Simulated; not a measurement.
Cost and result up the ladder for Ga(TeMe2)H3 (C₂H₉GaTe) (13 atoms). The state is a singlet with charge 0. Geometry: PBE-D4/def2-SVP.

```xyz
13

Ga    1.755   -1.305   -0.437
Te   -0.495    0.174   -1.178
C     0.058    1.920   -0.017
C    -1.745   -0.672    0.379
H     0.496    1.568    0.935
H    -0.831    2.554    0.149
H     0.819    2.470   -0.602
H    -1.133   -0.759    1.295
H    -2.630   -0.029    0.537
H    -2.054   -1.676    0.035
H     2.851   -0.572   -1.321
H     1.252   -2.744   -0.886
H     1.658   -0.927    1.110
```

Hardware A = 2 threads of AMD EPYC 7R13 on a shared host; B = 2 threads of AMD EPYC 7R13 on a shared host and a share (18 GiB) of an NVIDIA H100 80GB HBM3. Times are rough, and most runs start from the orbitals of an earlier one. ωB97M-V/def2-TZVP serves as the yardstick here, not as an exact answer. Differences are given only for rows in sets of like size (and for xTB, whose basis is part of the method), since another set adds its own error. Binding counts from free atoms at the same level (Ga doublet, Te triplet, C triplet, H doublet; other spins of the atoms weren't run), without zero-point energy or a counterpoise term.

In the def2 sets Te takes a core potential; there is no spin–orbit coupling. Correlated methods freeze 15 core orbitals; core or outer-core shells of Ga, Te are correlated, in sets that lack core-valence functions.

Correlated methods converge slowly with the basis.

| level | functions | binding energy per atom (eV) | difference from ωB97M-V/def2-TZVP (eV) |
| --- | --- | --- | --- |
| PBE-D4/def2-SVP [A] | 131 | 3.19 | – |
| PBE-D4/def2-TZVPD [A] | 268 | 3.19 | 0.04 |
| B97M-V/def2-TZVP [A] | 214 | 3.18 | 0.03 |
| PBE-D4/def2-TZVP (with forces) [A] | 214 | 3.19 | 0.04 |
| PBE0-D4/def2-TZVPD [A] | 268 | 3.16 | 0.01 |
| r2SCAN-D4/def2-TZVP [A] | 214 | 3.17 | 0.02 |
| ωB97X-V/def2-TZVP [A] | 214 | 3.17 | 0.02 |
| PBE0-D4/def2-SVP [A] | 131 | 3.17 | – |
| CCSD(T)/def2-TZVP [B] | 214 | 3.07 | -0.09 |
| B97M-V/def2-TZVPD [A] | 268 | 3.18 | 0.03 |
| ωB97M-V/def2-TZVP [A] | 214 | 3.15 | 0.00 |
| PBE0-D4/def2-TZVP [A] | 214 | 3.16 | 0.01 |

(1) Estimate how long each takes.

Answers

(1) PBE-D4/def2-SVP [A] 2 s; PBE0-D4/def2-SVP [A] 3.3 s; PBE-D4/def2-TZVP (with forces) [A] 4 s; PBE-D4/def2-TZVPD [A] 4.9 s; CCSD(T)/def2-TZVP [B] 5.5 s; PBE0-D4/def2-TZVP [A] 6 s; r2SCAN-D4/def2-TZVP [A] 6 s; PBE0-D4/def2-TZVPD [A] 8 s; ωB97X-V/def2-TZVP [A] 13 s; B97M-V/def2-TZVP [A] 14 s; ωB97M-V/def2-TZVP [A] 14 s; B97M-V/def2-TZVPD [A] 19 s. On shared hardware such times vary by a factor of up to 3.
